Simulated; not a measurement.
The numbers below are computed, except where a source is named.
Fractional charge and spin in the 6p shell of radon: the spin-up occupation runs from 2 to 3 and the spin-down occupation from 2 to 3; the fullest corner is Rn, [Hg] 6p(up 3, down 3). Level of theory: scalar-relativistic Kohn-Sham, PBE, spin-polarised, spherical densities, finite nucleus; Fermi nuclear charge, rms radius of each element as measured or else 0.836 A^(1/3) + 0.57 fm (a radial shooting solver on a logarithmic mesh with Libxc functionals). Energy (eV) above the fullest corner. The planes named below are the two flat planes that join the four corners, with an edge along up + down = one added electron.

\begin{tabular}{lrrrrr}
down \ up & 2 & 2.25 & 2.5 & 2.75 & 3 \\ \hline
2 & 32.139 & 26.181 & 20.776 & 15.914 & 11.588 \\
2.25 & 26.181 & 20.820 & 16.000 & 11.712 & 7.946 \\
2.5 & 20.776 & 16.000 & 11.753 & 8.026 & 4.809 \\
2.75 & 15.914 & 11.712 & 8.026 & 4.847 & 2.164 \\
3 & 11.588 & 7.946 & 4.809 & 2.164 & 0.000 \\
\end{tabular}

Corners above the fullest one (they belong to Rn+ and the next ion): (up 3, down 2) 11.588 eV, (up 2, down 3) 11.588 eV, (up 2, down 2) 32.139 eV. With half an added electron in each spin the energy lies 0.165 eV from the planes, and with half an added electron in spin up alone -1.088 eV. The planes are only a guide here: the flat-plane condition holds for ground states with one frontier orbital, while this shell is degenerate and averaged over m.

Run times: 15 timed runs behind this needed 0.27 to 0.28 s of wall time each (median 0.28 s), on one thread of Arm Neoverse V2. The hosts were shared with other jobs, which can slow a run.
